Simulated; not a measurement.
A nudged elastic band was laid between two geometries of CH3ClOSi (7 atoms, charge 0, multiplicity 1).

These are results of an electronic-structure code, UKS PBE0-D4/def2-SVP, not measurements.

```yaml
movable_images: 9
climbing_image: yes
spring: 5.0 eV/Å²
optimiser: quadratic models (default)
start_path: through a guess of the saddle point
force_threshold: 0.05 eV/Å
iteration_limit: 46
end_points: relaxed
```

First end point:

```xyz
7
Properties=species:S:1:pos:R:3
Cl -0.702 -1.712 1.373
C 0.385 -0.690 0.411
O 0.149 -0.720 -0.982
Si -0.219 0.837 -0.390
H 1.422 -0.900 0.702
H -1.653 1.195 -0.308
H 0.680 1.923 -0.851
```

Last end point:

```xyz
7
Properties=species:S:1:pos:R:3
Cl -0.521 -1.600 2.036
C -0.716 -0.063 1.408
O 0.609 -0.623 -1.226
Si -0.152 0.513 -0.277
H 1.488 -0.907 -0.961
H -1.375 0.920 -1.018
H 0.728 1.692 -0.007
```

Question: What changes between the two ends?

Answer: Bonds broken: C2–O3, C2–H5. Bonds formed: O3–H5.

Question: Give the energies along the band, and the barrier.

Answer: It converged. The highest image is number 4 of 0 to 10, 2.75 eV above the first end and 1.06 eV above the last; the last end lies 1.69 eV above the first. A vibrational analysis at the climbing image gives one clearly imaginary mode, 1416i cm⁻¹: a first-order saddle point. The orbitals stay closed-shell, which can raise the energy where a bond breaks towards radicals; this wasn't checked here.

| image | path coordinate (Å) | energy (eV) | C2–O3 (Å) | C2–H5 (Å) | O3–H5 (Å) |
| --- | --- | --- | --- | --- | --- |
| 0 | 0.00 | 0.00 | 1.41 | 1.10 | 2.12 |
| 1 | 0.38 | 0.13 | 1.43 | 1.09 | 2.05 |
| 2 | 0.76 | 0.96 | 1.64 | 1.07 | 1.84 |
| 3 | 1.14 | 2.04 | 1.91 | 1.12 | 1.59 |
| 4 | 1.52 | 2.75 | 2.03 | 1.35 | 1.19 |
| 5 | 1.89 | 2.37 | 2.29 | 1.80 | 1.00 |
| 6 | 2.26 | 1.97 | 2.58 | 2.26 | 0.97 |
| 7 | 2.64 | 1.79 | 2.80 | 2.71 | 0.96 |
| 8 | 3.01 | 1.72 | 2.93 | 3.07 | 0.96 |
| 9 | 3.39 | 1.70 | 2.99 | 3.30 | 0.96 |
| 10 | 3.76 | 1.69 | 3.00 | 3.34 | 0.96 |

Question: What is the geometry of the highest image?

Answer: 
```xyz
7
Properties=species:S:1:pos:R:3
Cl -0.773 -1.493 1.703
C 0.402 -0.540 0.925
O 0.439 -0.664 -1.105
Si -0.139 0.724 -0.354
H 1.062 -1.012 -0.150
H -1.590 0.949 -0.571
H 0.660 1.969 -0.493
```

Question: What are the harmonic wavenumbers there?

Answer: 1416i, 174, 233, 509, 544, 659, 687, 793, 867, 920, 992, 1091, 2063, 2270, 2290 cm⁻¹.

The band took 16 iterations and of the order of 12 core-minutes.

Time of the run: 6.3 min on 2 threads of Arm Neoverse V2, on a shared host, peak memory 0.23 GiB.
